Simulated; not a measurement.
Reactions of C2H8OSi2, SMILES `OC[SiH]1C[SiH2]1`.

Calculated with an electronic-structure code (gas phase, PBE0-D4/def2-TZVP geometries, no zero-point term in ΔE). CBS: MP2 limit from def2 TZ/QZ plus the TZ coupled-cluster correction, frozen cores. This one scheme is used for every species. DFT in def2-TZVPP. def2 core potentials past Kr. For Te outer-core shells are correlated without core-valence functions, which leaves a few kJ/mol of doubt a bond. Scalar relativity is left out up to krypton. Each species was taken in one conformer, which may not be the lowest. Close contacts that the SMILES don't draw, and that count in the energies: H···Si 1.64 Å in `OC[SiH]1C[SiH2]1`; H···Al 1.99 Å in `[AlH2][SiH2][SiH]1C[SiH2]1`.

| reaction | r2SCAN-D4 (kJ/mol) | CCSD(T)/CBS(def2) (kJ/mol) |
| --- | --- | --- |
| `OC[SiH]1C[SiH2]1` + `ClB[TeH]` → `ClB[SiH]1C[SiH2]1` + `OC[TeH]` | 39 | 46 |
| `OC[SiH]1C[SiH2]1` + `CC(O)S` → `S[SiH]1C[SiH2]1` + `CC(O)CO` | -141 | -140 |
| `OC[SiH]1C[SiH2]1` + `NB(O)[SiH2]F` → `F[SiH2][SiH]1C[SiH2]1` + `NB(O)CO` | -67 | -66 |
| `OC[SiH]1C[SiH2]1` + `OBC#CO` → `OB[SiH]1C[SiH2]1` + `OC#CCO` | 48 | 47 |
| `OC[SiH]1C[SiH2]1` + `F[SiH2][AlH2]` → `[AlH2][SiH2][SiH]1C[SiH2]1` + `OCF` | 56 | 74 |
| `OC[SiH]1C[SiH2]1` → `O[Si@H]1C[C@@H]1[SiH3]` | -180 | -189 |
| `OC[SiH]1C[SiH2]1` → `CC1(O)[SiH2][SiH2]1` | 16 | 16 |
| `OC[SiH]1C[SiH2]1` + `[SH][Zn][Cl]` → `Cl[SiH]1C[SiH2]1` + `O[CH2][Zn][SH]` | 32 | 42 |
| `OC[SiH]1C[SiH2]1` → `[SiH3]C[SiH]1CO1` | -130 | -134 |
| `OC[SiH]1C[SiH2]1` + `BO` → `OB[SiH]1C[SiH2]1` + CH₃OH | -43 | -37 |

Largest T1 diagnostic: 0.015, for `ClB[SiH]1C[SiH2]1`.

Wall times of runs on species here (4 to 14 atoms): PBE0-D4/def2-TZVPP single point (24 runs), 0.65 to 4.8 s each; r2SCAN-D4/def2-TZVPP single point (24 runs), 1.5 to 7.5 s each; PBE0-D4/def2-TZVP vibrational analysis (15 runs), 13 s to 3.4 min each; CCSD(T)/def2-TZVPP single point (22 runs), 2.5 s to 8.1 min each. They ran on 2 to 4 threads of various AMD EPYC, Arm Neoverse and Intel Xeon processors (where recorded). Some hosts were shared, so the times are rough. The program was a development build.
